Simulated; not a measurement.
Consider the redistribution: `ClB(Cl)Br` + `[CH3][Al]([SH])[Br]` → `CB(Cl)Br` + `[SH][Al]([Cl])[Br]`.

Isolated molecules relaxed with PBE0-D4/def2-TZVP; ΔE leaves out vibrations. CCSD(T)/CBS is the MP2 limit (def2-TZVPP, def2-QZVPP) plus CCSD(T) − MP2 in def2-TZVPP, frozen cores. DFT in def2-TZVPP. B3LYP here is the variant with VWN-RPA as its local correlation; programs differ in this. For Br outer-core shells are correlated without core-valence functions, which leaves a few kJ/mol of doubt a bond. Scalar relativity is left out up to krypton. One conformer a species, not always the lowest.

```
             level  ΔE (eV)
             B3LYP    -0.91
  CCSD(T)/def2-SVP    -0.88
SCS-MP2/def2-TZVPP    -0.93
    MP2/def2-QZVPP    -0.93
```

Problem. What does CCSD(T)/CBS give? (Estimate.)

Solution. The calculation gave: -0.95 eV. The listed levels differ from it by 0.04, 0.07, 0.02, 0.02 eV.

Largest T1 diagnostic among the species: 0.010.

In def2-TZVPP, CCSD(T) changes the Hartree–Fock value by +0.19 eV (the triples alone add +0.04 eV) and MP2 changes it by +0.20 eV. At CCSD(T), def2-SVP lies +0.07 eV from the extrapolated value and def2-TZVPP +0.03 eV. From r2SCAN to r2SCAN0 (25 % exact exchange), in def2-TZVPP and without D4, ΔE moves by −0.04 eV.

CCSD(T)/CBS has its own doubt, a few kJ/mol and more with outer-core shells, so smaller differences from it don't rank the levels.

Wall times of runs on species here (4 to 8 atoms): PBE0-D4/def2-TZVPP single point (4 runs), 1.6 to 8.6 s each; PBE0-D4/def2-TZVP vibrational analysis (4 runs), 44 s to 3.2 min each. They ran on 2 to 4 threads of AMD EPYC 7R13 (where recorded). Some hosts were shared with other jobs. The program was a development build.
